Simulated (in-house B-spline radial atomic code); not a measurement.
**Cm8+: [Xe] 4f14 (5d3/2)4 (5d5/2)5 (5f5/2)3 (5f7/2)2 6s2 (6p1/2)2 (6p3/2)1 8s1 (an excited or competing configuration)**

All numbers are computed (Dirac-Hartree-Fock, average of the jj configuration; Fermi nucleus of rms radius 5.81532 fm) with a radial B-spline atomic code at the basis-set limit, not measured.

Z_r = [3n² - l(l+1)]/(2<r>); Z_e = n√(-2ε); the last column is Slater's effective charge. Values are occupation-weighted means over j. An effective charge above Z reflects the relativistic contraction of the inner shells.

```json
{"shell": "1s", "electrons": "2", "ε (eV)": "-129330", "<r> (bohr)": "0.01281", "Z_r": "117.12", "Z_e": "97.50", "Slater": "95.70"}
{"shell": "2s", "electrons": "2", "ε (eV)": "-24860", "<r> (bohr)": "0.05288", "Z_r": "113.46", "Z_e": "85.49", "Slater": "91.85"}
{"shell": "2p", "electrons": "6", "ε (eV)": "-20824", "<r> (bohr)": "0.04977", "Z_r": "100.45", "Z_e": "78.24", "Slater": "91.85"}
{"shell": "3s", "electrons": "2", "ε (eV)": "-6549.2", "<r> (bohr)": "0.1378", "Z_r": "97.94", "Z_e": "65.82", "Slater": "84.75"}
{"shell": "3p", "electrons": "6", "ε (eV)": "-5407.6", "<r> (bohr)": "0.1421", "Z_r": "87.98", "Z_e": "59.81", "Slater": "84.75"}
{"shell": "3d", "electrons": "10", "ε (eV)": "-4284.4", "<r> (bohr)": "0.1313", "Z_r": "79.99", "Z_e": "53.24", "Slater": "74.85"}
{"shell": "4s", "electrons": "2", "ε (eV)": "-1855", "<r> (bohr)": "0.2984", "Z_r": "80.43", "Z_e": "46.71", "Slater": "68.25"}
{"shell": "4p", "electrons": "6", "ε (eV)": "-1471.4", "<r> (bohr)": "0.3203", "Z_r": "71.82", "Z_e": "41.60", "Slater": "68.25"}
{"shell": "4d", "electrons": "10", "ε (eV)": "-1048.1", "<r> (bohr)": "0.3342", "Z_r": "62.84", "Z_e": "35.11", "Slater": "56.85"}
{"shell": "4f", "electrons": "14", "ε (eV)": "-635.48", "<r> (bohr)": "0.327", "Z_r": "55.05", "Z_e": "27.34", "Slater": "45.45"}
{"shell": "5s", "electrons": "2", "ε (eV)": "-533.82", "<r> (bohr)": "0.615", "Z_r": "60.98", "Z_e": "31.32", "Slater": "38.35"}
{"shell": "5p", "electrons": "6", "ε (eV)": "-406.84", "<r> (bohr)": "0.6854", "Z_r": "53.25", "Z_e": "27.34", "Slater": "38.35"}
{"shell": "5d", "electrons": "9", "ε (eV)": "-260.81", "<r> (bohr)": "0.7899", "Z_r": "43.68", "Z_e": "21.89", "Slater": "25.20"}
{"shell": "6s", "electrons": "2", "ε (eV)": "-174.57", "<r> (bohr)": "1.256", "Z_r": "42.99", "Z_e": "21.49", "Slater": "15.90"}
{"shell": "6p", "electrons": "3", "ε (eV)": "-143.32", "<r> (bohr)": "1.393", "Z_r": "38.04", "Z_e": "19.47", "Slater": "15.90"}
{"shell": "5f", "electrons": "5", "ε (eV)": "-130.88", "<r> (bohr)": "1.014", "Z_r": "31.06", "Z_e": "15.51", "Slater": "17.60"}
{"shell": "8s", "electrons": "1", "ε (eV)": "-48.545", "<r> (bohr)": "3.85", "Z_r": "24.94", "Z_e": "15.11", "Slater": "9.00"}
```

The least bound orbital is 8s1/2 at -48.55 eV, and it is also the most diffuse (<r> = 3.85 bohr). The part-filled 5d shell lies below the filled 6s shell in orbital energy.

For the 1s electron the small component carries 14.1 % of the norm, the zero-frequency Breit interaction raises the level by 593.9 eV, self-energy by 417.3 eV, and vacuum polarisation lowers it by 111 eV.

The density falls to 0.001 bohr⁻³ at 4.782 bohr; Σ<r²> = 47 bohr² gives, by the non-relativistic formula and without the paramagnetism of open shells, a Langevin diamagnetic susceptibility of -37.22×10⁻⁶ cm³/mol.

Cost: the calculation behind this needed 1.9 s of wall time on one thread (processor not recorded).
